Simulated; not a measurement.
Reactions of FGeH7Si2 (`F[SiH2][GeH2][SiH3]`).

Computed with an electronic-structure code on PBE0-D4/def2-TZVP structures; ΔE is electronic, products minus reactants. CCSD(T)/CBS is the MP2 limit (def2-TZVPP, def2-QZVPP) plus CCSD(T) − MP2 in def2-TZVPP, frozen cores. This one scheme is used for every species. Functionals use def2-TZVPP. Elements past krypton have def2 core potentials. For Ge, Sn outer-core shells are correlated without core-valence functions, which leaves a few kJ/mol of doubt a bond. Scalar relativity is left out up to krypton. One conformer a species, not always the lowest.

```
                                                                                    reaction  r2SCAN-D4 (eV)  HF/CBS(def2) (eV)  CCSD(T)/CBS(def2) (eV)
                `F[SiH2][GeH2][SiH3]` + `[BH2][AlH2]` → `[BH2][AlH][SiH3]` + `F[SiH2][GeH3]`            0.10               0.12                    0.15
                            `F[SiH2][GeH2][SiH3]` + CH₃NH₂ → `C[NH][GeH2][SiH3]` + `F[SiH3]`            0.27               0.10                    0.21
             `F[SiH2][GeH2][SiH3]` + `[SiH3][GeH3]` → `[SiH3][GeH2][SiH2][GeH2][SiH3]` + H–F            0.94               1.41                    0.86
                                `F[SiH2][GeH2][SiH3]` + H₂S → `[SiH3][GeH2][SH]` + `F[SiH3]`           -0.27              -0.46                   -0.29
`F[SiH2][GeH2][SiH3]` + `[NH2][SnH]([OH])[F]` → `[NH2][SnH]([F])[O][SiH3]` + `F[SiH2][GeH3]`           -0.75              -1.14                   -0.82
```

Largest T1 diagnostic: 0.014, for `[NH2][SnH]([OH])[F]`.

Wall-clock times of runs on species here (2 to 17 atoms): PBE0-D4/def2-TZVPP single point (14 runs), 0.15 to 5.5 s each on 2 to 4 threads, plus one NVIDIA H100 GPU for one of the runs; PBE0-D4/def2-TZVP vibrational analysis (10 runs), 1.2 s to 2.8 min each on 2 threads. They ran on various AMD EPYC, Arm Neoverse and Intel Xeon processors (where recorded). Some hosts and some GPUs were shared, so the times are rough. The program was a development build.
